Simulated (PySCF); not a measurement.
**Mayer bond orders and bond lengths**

Compound: 4'-methoxyacetophenone, C₉H₁₀O₂.
Numbering: `[CH3:1][O:2][c:3]1[cH:4][cH:5][c:6]([C:7]([CH3:8])=[O:9])[cH:10][cH:11]1` (hydrogens: H12, H13, H14 on C1; H15 on C4; H16 on C5; H17, H18, H19 on C8; H20 on C10; H21 on C11)

Structure used (GFN2-xTB), in Å, numbered top down from 1:
```
atom  x, y, z in Å
C1     3.853   -0.241    0.115
O2     2.732   -1.063   -0.113
C3     1.494   -0.524   -0.004
C4     0.426   -1.397   -0.240
C5    -0.875   -0.960   -0.158
C6    -1.157    0.371    0.164
C7    -2.525    0.925    0.271
C8    -3.675   -0.019    0.015
O9    -2.716    2.089    0.552
C10   -0.086    1.233    0.398
C11    1.223    0.805    0.319
H12    4.722   -0.882   -0.027
H13    3.895    0.588   -0.598
H14    3.858    0.155    1.135
H15    0.656   -2.422   -0.488
H16   -1.672   -1.662   -0.346
H17   -3.612   -0.423   -0.993
H18   -4.612    0.521    0.127
H19   -3.649   -0.844    0.724
H20   -0.309    2.260    0.646
H21    2.019    1.507    0.508
```

Bond orders from the PBE0/pcSseg-1 density (PySCF). The structure is a single GFN2-xTB conformer in the gas phase; no vibrational or solvent corrections.

(1) How far do the computed orders between heavy atoms stray from the drawn ones?

(2) Give the Mayer order of every bond, beside its length.

Results:

(1) The largest departure is 0.170, at C5–C6 (drawn aromatic, 1.330), counting aromatic bonds as 1.5. The bonds drawn aromatic range from 1.33 to 1.51.

(2) 
```json
{"bond": "C1–O2", "drawn as": "single", "length (Å)": "1.409", "Mayer order": "0.903"}
{"bond": "O2–C3", "drawn as": "single", "length (Å)": "1.355", "Mayer order": "1.027"}
{"bond": "C3–C4", "drawn as": "aromatic", "length (Å)": "1.399", "Mayer order": "1.367"}
{"bond": "C4–C5", "drawn as": "aromatic", "length (Å)": "1.376", "Mayer order": "1.506"}
{"bond": "C5–C6", "drawn as": "aromatic", "length (Å)": "1.397", "Mayer order": "1.330"}
{"bond": "C6–C7", "drawn as": "single", "length (Å)": "1.480", "Mayer order": "0.960"}
{"bond": "C7–C8", "drawn as": "single", "length (Å)": "1.510", "Mayer order": "1.056"}
{"bond": "C7–O9", "drawn as": "double", "length (Å)": "1.213", "Mayer order": "1.987"}
{"bond": "C6–C10", "drawn as": "aromatic", "length (Å)": "1.395", "Mayer order": "1.419"}
{"bond": "C10–C11", "drawn as": "aromatic", "length (Å)": "1.379", "Mayer order": "1.454"}
{"bond": "C11–C3", "drawn as": "aromatic", "length (Å)": "1.393", "Mayer order": "1.335"}
{"bond": "C1–H12", "drawn as": "single", "length (Å)": "1.089", "Mayer order": "0.969"}
{"bond": "C1–H13", "drawn as": "single", "length (Å)": "1.094", "Mayer order": "0.954"}
{"bond": "C1–H14", "drawn as": "single", "length (Å)": "1.094", "Mayer order": "0.954"}
{"bond": "C4–H15", "drawn as": "single", "length (Å)": "1.079", "Mayer order": "0.953"}
{"bond": "C5–H16", "drawn as": "single", "length (Å)": "1.079", "Mayer order": "0.967"}
{"bond": "C8–H17", "drawn as": "single", "length (Å)": "1.088", "Mayer order": "0.939"}
{"bond": "C8–H18", "drawn as": "single", "length (Å)": "1.087", "Mayer order": "0.950"}
{"bond": "C8–H19", "drawn as": "single", "length (Å)": "1.088", "Mayer order": "0.939"}
{"bond": "C10–H20", "drawn as": "single", "length (Å)": "1.080", "Mayer order": "0.948"}
{"bond": "C11–H21", "drawn as": "single", "length (Å)": "1.079", "Mayer order": "0.944"}
```

Bonds between the same two heavy elements. C–O: lowest C1–O2 (0.903, 1.409 Å), highest C7–O9 (1.987, 1.213 Å). C–C: lowest C6–C7 (0.960, 1.480 Å), highest C4–C5 (1.506, 1.376 Å); in 2 of the 28 pairs the longer bond (by over 0.003 Å) has the higher order (by 0.02 or more).

Problem. Sum the orders of all bonds at each heavy atom with more than one neighbour and set the sums beside the valence in the SMILES.

Solution. C1 3.780 (drawn 4), O2 1.930 (drawn 2), C3 3.729 (drawn 4), C4 3.826 (drawn 4), C5 3.803 (drawn 4), C6 3.709 (drawn 4), C7 4.003 (drawn 4), C8 3.884 (drawn 4), C10 3.821 (drawn 4), C11 3.733 (drawn 4). Orders between atoms that aren't bonded are not in these sums.

The Mayer order sums products of elements of PS (density times overlap matrix) between the two atoms' basis functions, so it depends on the basis set.

These values come from a run that also computed NMR shieldings. On one thread of an Intel Xeon 6975P-C, shared host with 32 logical CPUs at a one-minute load of 17, this took 49 s of wall time (with the writing of density and orbital grids) and 1.1 GiB of memory at its peak.
